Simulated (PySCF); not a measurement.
Isomers of C7H10OSSi, mass 170.022 u with the commonest isotopes. Method used: PBE0/pcSseg-1 in PySCF (dipole) on a GFN2-xTB geometry, gas phase. One conformer each, none proved a minimum here; rigid rotors.

Question: Order these by rotational constant A, largest first.
A. `[CH3:1][S:2][c:3]1[cH:4][cH:5][cH:6][cH:7][c:8]1[O:9][SiH3:10]` with C1–S2–C3–C4 0°, C7–C8–O9–Si10 0°
B. `[CH3:1][O:2][C:3]1=[CH:4][C@@H:5]2[C:6]([S:7][SiH3:8])=[CH:9][C@H:10]12` with C1–O2–C3–C4 178°, C5–C6–S7–Si8 5°
C. `[CH:1]#[C:2][CH2:3][C@@H:4]1[CH2:5][SiH2:6][CH:7]=[CH:8][S@:9]1=[O:10]` with C2–C3–C4–C5 -72°, C3–C4–C5–Si6 -173°, C4–C5–Si6–C7 2°, C5–Si6–C7–C8 28°, C7–C8–S9–O10 -164°
D. `[CH2:1]=[C:2]1[CH:3]=[CH:4]/[C:5]1=[CH:6]\[S:7][SiH2:8][O:9][CH3:10]` with C5–C6–S7–Si8 -11°, C6–S7–Si8–O9 -177°, S7–Si8–O9–C10 50°

Answer: D (2779 MHz), B (2636 MHz), C (1345 MHz), A (1251 MHz).

Question: Order these by rotational constant B, smallest first.
A. `[CH2:1]=[C:2]1[CH:3]=[CH:4]/[C:5]1=[CH:6]\[S:7][SiH2:8][O:9][CH3:10]` with C5–C6–S7–Si8 -11°, C6–S7–Si8–O9 -177°, S7–Si8–O9–C10 50°
B. `[CH3:1][S:2][c:3]1[cH:4][cH:5][cH:6][cH:7][c:8]1[O:9][SiH3:10]` with C1–S2–C3–C4 0°, C7–C8–O9–Si10 0°
C. `[CH:1]#[C:2][CH2:3][C@@H:4]1[CH2:5][SiH2:6][CH:7]=[CH:8][S@:9]1=[O:10]` with C2–C3–C4–C5 -72°, C3–C4–C5–Si6 -173°, C4–C5–Si6–C7 2°, C5–Si6–C7–C8 28°, C7–C8–S9–O10 -164°
D. `[CH:1]#[C:2][C:3]1=[C:4]([S@@:5]([CH3:6])=[O:7])[CH2:8][SiH2:9][CH2:10]1` with C3–C4–S5–C6 85°
E. `[CH3:1][O:2][C:3]1=[CH:4][C@@H:5]2[C:6]([S:7][SiH3:8])=[CH:9][C@H:10]12` with C1–O2–C3–C4 178°, C5–C6–S7–Si8 5°

Answer: A (447.6 MHz), E (504.2 MHz), C (792.1 MHz), B (823.5 MHz), D (850.6 MHz).

Question: Order these by rotational constant C, largest first.
A. `[CH3:1][S:2][c:3]1[cH:4][cH:5][cH:6][cH:7][c:8]1[O:9][SiH3:10]` with C1–S2–C3–C4 0°, C7–C8–O9–Si10 0°
B. `[CH3:1][O:2][C:3]1=[CH:4][C@@H:5]2[C:6]([S:7][SiH3:8])=[CH:9][C@H:10]12` with C1–O2–C3–C4 178°, C5–C6–S7–Si8 5°
C. `[CH:1]#[C:2][C:3]1=[C:4]([S@@:5]([CH3:6])=[O:7])[CH2:8][SiH2:9][CH2:10]1` with C3–C4–S5–C6 85°
D. `[CH:1]#[C:2][CH2:3][C@@H:4]1[CH2:5][SiH2:6][CH:7]=[CH:8][S@:9]1=[O:10]` with C2–C3–C4–C5 -72°, C3–C4–C5–Si6 -173°, C4–C5–Si6–C7 2°, C5–Si6–C7–C8 28°, C7–C8–S9–O10 -164°
E. `[CH2:1]=[C:2]1[CH:3]=[CH:4]/[C:5]1=[CH:6]\[S:7][SiH2:8][O:9][CH3:10]` with C5–C6–S7–Si8 -11°, C6–S7–Si8–O9 -177°, S7–Si8–O9–C10 50°
F. `[CH3:1][O:2][c:3]1[cH:4][cH:5][c:6]([S:7][SiH3:8])[cH:9][cH:10]1` with C1–O2–C3–C4 3°, C5–C6–S7–Si8 94°

Answer: C (569.6 MHz), D (553.5 MHz), A (501.0 MHz), B (458.7 MHz), F (432.0 MHz), E (393.5 MHz).

```csv
SMILES,point group,Ia (u·Å²),Ib (u·Å²),Ic (u·Å²),κ,μa (D),μb (D),μc (D)
C#CC[C@@H]1C[SiH2]C=C[S@]1=O,C1,375.64,638.01,913.07,-0.40,0.95,3.45,0.23
C=C1C=C/C1=C\S[SiH2]OC,C1,181.87,1128.98,1284.42,-0.95,0.02,0.75,1.08
CSc1ccccc1O[SiH3],Cs,404.06,613.73,1008.82,-0.14,0.42,0.71,0.01
COc1ccc(S[SiH3])cc1,C1,183.84,1145.01,1169.76,-0.99,1.92,1.24,1.45
C#CC1=C([S@@](C)=O)C[SiH2]C1,C1,399.39,594.16,887.21,-0.19,1.97,2.37,1.90
COC1=C[C@@H]2C(S[SiH3])=C[C@H]12,C1,191.73,1002.29,1101.87,-0.96,1.03,0.05,1.16
```

Timing: 6 timed runs behind this (PBE0/pcSseg-1 NMR shielding; inputs of 20 atoms) took 43 s to 2 min of wall time each (median 70 s), on one thread of various Arm Neoverse and Intel Xeon processors. The hosts were shared with other jobs.
